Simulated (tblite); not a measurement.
Write Cartesian coordinates for `c1ccc[c]c1CC=C` [radical] as optimised with GFN2-xTB. (Doublet state.)

```
atom  x, y, z in Å
C1     3.0961   -0.2947   -0.6636
C2     2.1644    0.4036   -0.0432
C3     1.2465   -0.1499    1.0053
C4    -0.1854    0.0117    0.5650
C5    -1.0197    0.9741    1.0611
C6    -2.3107    1.1804    0.6791
C7    -2.8284    0.3444   -0.3090
C8    -2.0272   -0.6454   -0.8515
C9    -0.7225   -0.8148   -0.4266
H10    3.2723   -1.3341   -0.4365
H11    3.7306    0.1418   -1.4163
H12    2.0020    1.4451   -0.2889
H13    1.3938    0.3964    1.9403
H14    1.4699   -1.2056    1.1740
H15   -2.9196    1.9585    1.1149
H16   -3.8479    0.4752   -0.6418
H17   -2.4253   -1.2937   -1.6193
H18   -0.0976   -1.5865   -0.8547
```

Any rigid rotation of these coordinates is as good. Atoms count from 1 in this order. The C–C distances run from 1.319 Å (C1=C2, drawn double) to 1.507 Å (C3–C4, drawn single), a spread of 0.188 Å. The 6-membered ring C4–C5–C6–C7–C8–C9 has internal angles of 116.0° to 125.7°; it is planar, 0.00 Å rms from its mean plane, widest ring torsion 0°. C4 (carbon bonded to 3 C) is planar (angles 123.3°, 120.6° and 116.0°, sum 360.0°, 0.01 Å off the plane of its three neighbours). C2 (carbon bonded to 2 C and H) is planar (angles 124.5°, 120.6° and 115.0°, sum 360.0°, 0.01 Å off the plane of its three neighbours).

Bonds between heavy atoms (Å): C1=C2 1.319, C2–C3 1.499, C3–C4 1.507, C4–C5 1.367, C5–C6 1.362, C6–C7 1.394, C7–C8 1.384, C8–C9 1.382, C4–C9 1.398.

Computed geometry: GFN2-xTB, gas phase. This method treats the open shell by occupation alone, without spin polarisation.

Point group: C1 (no symmetry element, even within 0.4 Å). Its lowest GFN2-xTB frequency is 12 cm⁻¹, too small to tell a flat minimum from a shallow saddle. Torsions: C1–C2–C3–C4 -121°, C2–C3–C4–C5 -103°. 3 starts were optimised and ended at 0.00, 0.01 and 0.17 kcal/mol (GFN2-xTB); the lowest of these is shown.

One conformer stands for the species.

Wall-clock times with 18 atoms in the input: GFN2-xTB geometry optimisation, 0.3 s; GFN2-xTB harmonic vibrations run, 0.6 s. They ran on one thread of Arm Neoverse V1. This isn't a like-for-like benchmark. The hosts were shared with other jobs.
